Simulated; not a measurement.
An input meant for Cu2F (charge 0, doublet; with a point charge).

```yaml
crystal:
  periodic: [false, false, false]
  atoms:
    - {symbol: Cu, position_ang: [0.404344, 0.961750, 2.170091]}
    - {symbol: Cu, position_ang: [1.223512, 0.093275, -2.071708]}
    - {symbol: F, position_ang: [-1.627856, -1.055007, -0.098383]}
basis:
  gaussian: {orbitals: STO-3G, point_charges: [{charge: 1.00, position_ang: [5.032, 0.650, 0.029]}]}
magnetization: {spin_polarized: true, initial_magnetization: 1}
hamiltonian: {xc: {name: B2PLYP}}
scf: {omitted_lower_state_checks: [starts]}
```

```sh
$ dft run in.yaml --threads 4 --pin off --events-out ev --progress --plain --max-ram 3916MiB
```

Shortened log:

```
Functional definition: B2PLYP
364 factors; integrals over basis functions are off by at most 3.1e-4 eV
mean field evaluation 1: about -90217.1831 eV, gradient 5.4e0 eV
mean field evaluation 2: about -90220.4647 eV, gradient 5.4e0 eV
mean field evaluation 4: about -90263.1314 eV, gradient 4.1e1 eV
mean field evaluation 8: about -90263.1596 eV, gradient 4.1e1 eV
mean field evaluation 16: about -90888.1601 eV, gradient 1.7e1 eV
mean field evaluation 32: about -90905.5235 eV, gradient 2.9e-1 eV
mean field evaluation 64: about -90905.6204 eV, gradient 4.2e-2 eV
mean field evaluation 96: about -90905.6206 eV, gradient 1.4e-1 eV
mean field evaluation 128: about -90905.6251 eV, gradient 5.5e-2 eV
mean field evaluation 160: about -90905.6255 eV, gradient 1.2e-8 eV
mean field -90905.62545894 eV, -3340.7201175702 hartree, gradient 5.5e-10 eV, S^2 4.334801; 0 other end points of the search recorded, 0 dependent functions left out
11 core orbitals not correlated: weight in the atoms' cores, before any rotation towards them, 1.000 or more for the frozen orbitals, at most 0.000 for the correlated occupied ones
reference -90905.62559262 eV, -3340.7201224828 hartree; 23, 22 occupied and 7, 8 virtual orbitals, 364 factors
second order -1.47168133 eV of doubles, -0.00000000 eV of singles
Total energy: -90906.02294658 eV, -3340.7347249714 hartree
Checks for a lower state left out: starts
```

Something in this input is off. What?

The coordinates are in bohr but typed as ångström. Self-consistency was reached. The result belongs to that input, not to the species as meant. The charge 0 doublet is spin-contaminated (final ⟨S²⟩ up to 4.33, 0.75 for a pure state).

Time and hardware: the calculation behind this (3 atoms in its input) took 65 s on 4 threads of Arm Neoverse V1. The host was shared, so the time is rough. The program was a development build.
